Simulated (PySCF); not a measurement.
Al(F)(Cl)(OEt) (C₂H₅AlClFO), SMILES CC[O][Al]([F])[Cl]. Atoms are numbered in the order given.

```xyz
11

Al     0.4880    -0.0181     0.2880
F      1.5474    -0.9760    -0.5563
Cl     0.8141     0.2797     2.3218
O     -0.8265     0.7113    -0.4585
C     -1.4655     0.6707    -1.7141
C     -1.6922    -0.7534    -2.2007
H     -2.4313     1.1971    -1.6193
H     -0.8682     1.2318    -2.4572
H     -2.3071    -1.3143    -1.4780
H     -2.2132    -0.7610    -3.1714
H     -0.7326    -1.2823    -2.3251
```

Geometry optimised at B3LYP-D3(BJ)/def2-SVP. Other conformers were not sampled.

Calculation: PBE/def2-TZVP run with PySCF.

Atomic charges (e):

| atom | IAO | Löwdin | meta-Löwdin | Mulliken |
|---|---|---|---|---|
| Al1 | 1.27 | -0.42 | 1.16 | 0.60 |
| F2 | -0.55 | 0.00 | -0.51 | -0.30 |
| Cl3 | -0.33 | 0.34 | -0.29 | -0.21 |
| O4 | -0.64 | 0.13 | -0.60 | -0.25 |
| C5 | -0.04 | -0.36 | 0.02 | -0.03 |
| C6 | -0.44 | -0.32 | -0.36 | -0.37 |
| H7 | 0.14 | 0.13 | 0.11 | 0.10 |
| H8 | 0.13 | 0.12 | 0.10 | 0.09 |
| H9 | 0.15 | 0.13 | 0.12 | 0.12 |
| H10 | 0.15 | 0.13 | 0.12 | 0.12 |
| H11 | 0.15 | 0.13 | 0.12 | 0.14 |
